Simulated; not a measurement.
The numbers below are computed, except where a source is named.
Species: Pb4+. Configuration: [Xe] 4f14 5d10.

Level of theory: Dirac Kohn-Sham, PBE, spin-unpolarised, spherical densities, finite nucleus; Fermi nuclear charge, rms radius 5.5012 fm (a radial shooting solver on a logarithmic mesh with Libxc functionals).

Energy parts (hartree):
part                       energy
total                 -20919.1348
kinetic                24324.3821
electron-nucleus      -52806.1313
Hartree                 7951.6083
exchange-correlation    -388.9939

Orbitals (lengths in bohr, moments of r in powers of bohr):
[
 {"orbital": "1s1/2", "occ.": "2", "eigenvalue (hartree)": "-3232.445", "<r>": "0.01606", "<1/r>": "101.2", "<r^4>": "3.540e-07"},
 {"orbital": "2s1/2", "occ.": "2", "eigenvalue (hartree)": "-578.9517", "<r>": "0.06692", "<1/r>": "25.04", "<r^4>": "0.00005073"},
 {"orbital": "2p1/2", "occ.": "2", "eigenvalue (hartree)": "-556.2961", "<r>": "0.05488", "<1/r>": "25.01", "<r^4>": "0.00002987"},
 {"orbital": "2p3/2", "occ.": "4", "eigenvalue (hartree)": "-475.8407", "<r>": "0.06380", "<1/r>": "19.97", "<r^4>": "0.00004820"},
 {"orbital": "3s1/2", "occ.": "2", "eigenvalue (hartree)": "-140.1215", "<r>": "0.1740", "<1/r>": "9.185", "<r^4>": "0.001831"},
 {"orbital": "3p1/2", "occ.": "2", "eigenvalue (hartree)": "-129.8384", "<r>": "0.1644", "<1/r>": "9.099", "<r^4>": "0.001585"},
 {"orbital": "3p3/2", "occ.": "4", "eigenvalue (hartree)": "-111.8881", "<r>": "0.1807", "<1/r>": "7.780", "<r^4>": "0.002253"},
 {"orbital": "3d3/2", "occ.": "4", "eigenvalue (hartree)": "-94.89135", "<r>": "0.1570", "<1/r>": "7.680", "<r^4>": "0.001477"},
 {"orbital": "3d5/2", "occ.": "6", "eigenvalue (hartree)": "-91.07096", "<r>": "0.1619", "<1/r>": "7.387", "<r^4>": "0.001640"},
 {"orbital": "4s1/2", "occ.": "2", "eigenvalue (hartree)": "-32.89891", "<r>": "0.3842", "<1/r>": "3.901", "<r^4>": "0.04011"},
 {"orbital": "4p1/2", "occ.": "2", "eigenvalue (hartree)": "-28.43692", "<r>": "0.3853", "<1/r>": "3.792", "<r^4>": "0.04228"},
 {"orbital": "4p3/2", "occ.": "4", "eigenvalue (hartree)": "-24.04283", "<r>": "0.4198", "<1/r>": "3.336", "<r^4>": "0.05917"},
 {"orbital": "4d3/2", "occ.": "4", "eigenvalue (hartree)": "-16.75179", "<r>": "0.4245", "<1/r>": "3.139", "<r^4>": "0.06831"},
 {"orbital": "4d5/2", "occ.": "6", "eigenvalue (hartree)": "-15.93146", "<r>": "0.4356", "<1/r>": "3.036", "<r^4>": "0.07549"},
 {"orbital": "5s1/2", "occ.": "2", "eigenvalue (hartree)": "-6.79477", "<r>": "0.8542", "<1/r>": "1.619", "<r^4>": "0.9601"},
 {"orbital": "4f5/2", "occ.": "6", "eigenvalue (hartree)": "-6.49445", "<r>": "0.4507", "<1/r>": "2.696", "<r^4>": "0.1157"},
 {"orbital": "4f7/2", "occ.": "8", "eigenvalue (hartree)": "-6.30948", "<r>": "0.4570", "<1/r>": "2.657", "<r^4>": "0.1224"},
 {"orbital": "5p1/2", "occ.": "2", "eigenvalue (hartree)": "-5.27046", "<r>": "0.9117", "<1/r>": "1.498", "<r^4>": "1.294"},
 {"orbital": "5p3/2", "occ.": "4", "eigenvalue (hartree)": "-4.44748", "<r>": "1.001", "<1/r>": "1.331", "<r^4>": "1.890"},
 {"orbital": "5d3/2", "occ.": "4", "eigenvalue (hartree)": "-2.32492", "<r>": "1.237", "<1/r>": "1.057", "<r^4>": "5.011"},
 {"orbital": "5d5/2", "occ.": "6", "eigenvalue (hartree)": "-2.22479", "<r>": "1.276", "<1/r>": "1.021", "<r^4>": "5.677"}
]

The highest occupied level is 5d5/2 at -60.540 eV. The density falls to 0.001 e/bohr^3 at r = 3.01 bohr. For comparison, the ionisation energy in NIST's Atomic Spectra Database is 68.8 eV (semi-empirical). In exact Kohn-Sham theory the highest level is minus the ionisation energy, but local and semilocal functionals leave it too shallow, through self-interaction and a potential that decays too fast; potentials with the right tail come closer.

Run on one thread of a shared host, so times are rough (Arm Neoverse N1): 0.2 s of CPU time, 0.2 s wall, 14 iterations on 2189 mesh points.
